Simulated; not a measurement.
Values are calculated unless marked as measured or tabulated.
Polarisability of the lawrencium ion Lr+, [Rn] 5f14 7s2, at imaginary frequency. Level of theory: scalar-relativistic Kohn-Sham, PBE, spin-unpolarised, spherical densities, finite nucleus; Fermi nuclear charge, rms radius 5.95 fm (estimated from 0.836 A^(1/3) + 0.57 fm) (a radial shooting solver on a logarithmic mesh with Libxc functionals). Response by self-consistent Sternheimer equations with the Hartree and adiabatic LDA kernel, the relativistic mass of each level held fixed and spin-orbit coupling left out.

w (hartree)  alpha1(iw) (bohr^3)  alpha2(iw) (bohr^5)
0.00266                    48.05                679.3
0.0143                     47.89                674.7
0.0360                     47.02                650.4
0.0697                     44.43                585.1
0.118                      39.10                476.3
0.186                      31.18                353.3
0.280                      22.56                245.2
0.413                      15.33                160.4
0.605                      10.19                98.63
0.892                      6.760                56.93
1.35                       4.392                30.80
2.12                       2.660                15.30
3.59                       1.393                6.568
6.94                      0.5512                2.144
17.5                      0.1243               0.3989

Static values: alpha1 = 48.05 bohr^3 (7.121 angstrom^3; uncoupled 82.74), alpha2 = 679.5 bohr^5, alpha3 = 7001 bohr^7. C6 = 493.6, C8 = 29140, triple-dipole C9 = 16290 atomic units. One-pole (London) frequency 4 C6 / (3 alpha1^2) = 0.285 hartree, against 0.420 for minus the highest occupied eigenvalue.

The run behind this took 1.2 s on one thread (processor not recorded).
